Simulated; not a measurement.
A geometry optimisation was started from the structure below. TaO2(OH), start shape: T-shaped.

```xyz
5

Ta    -1.0267     0.0000    -0.1758
O     -1.0267     0.0000     1.9498
O     -1.0267     0.0000    -2.3015
O      1.3351     0.0000    -0.1758
H      1.7451     0.0000     0.7033
```
Charge 0, spin multiplicity 1.

### Question
Where does a relaxation with B3LYP (VWN5)-D3(BJ)/def2-TZVP with def2 ECPs, restricted as run take it?

### Answer
After 12 energy evaluations the energy has fallen by 167.6 kcal/mol and the intended bonds are there, in a shape that is trigonal planar. The end point (Cs): first-order saddle, 148i cm⁻¹. The lowest imaginary mode moves mainly H5, O2, O3. The symmetry of the start probably held the run here.
Followed downhill from there, the structure relaxes by a further 7.39 kcal/mol and now the bonds are those of the previous point, in a shape that is pyramidal, angles summing to 326° (now against before: sorted bond angles differing by up to 16°; H–O–Ta–O torsions 2/116° against 0/180°). The end point (C1): minimum.

Final distances Ta1–O2 1.747 Å, Ta1–O3 1.749 Å, Ta1–O4 1.927 Å; angles at Ta1 108, 109, 110°.

Spin–orbit coupling is left out, which matters for heavy atoms. Bonds are judged by distance (1.2 times the sum of covalent radii, 1.32 for bridging hydrogen, 1.5 where pieces are held stiffly; atoms across a flat four-ring of two O, N, S or halogen bridges, and doubly bridged s-block atoms, are not joined).
